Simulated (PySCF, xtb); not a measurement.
C4H6ClF, SMILES C[C@]1(F)C[C@H]1Cl.

Harmonic wavenumbers (cm⁻¹) from GFN2-xTB (xtb) at its own minimum, in rising order: 145, 152, 182, 318, 375, 410, 501, 679, 733, 878, 918, 952, 973, 1053, 1056, 1096, 1107, 1185, 1235, 1370, 1398, 1441, 1464, 1480, 3029, 3037, 3049, 3066, 3093, 3116.

Problem. What does PBE-D3(BJ)/def2-SVP (PySCF) give at its own minimum? (An estimate is asked for; the answer gives what the named calculation found.)

Solution. 166, 176, 217, 317, 380, 425, 530, 665, 713, 808, 885, 921, 960, 993, 1045, 1062, 1080, 1197, 1262, 1314, 1358, 1397, 1401, 1437, 2977, 3063, 3067, 3083, 3102, 3169. Paired by order, the mean absolute difference is 30 cm⁻¹ and the zero-point energies are 56.5 and 56.0 kcal/mol.
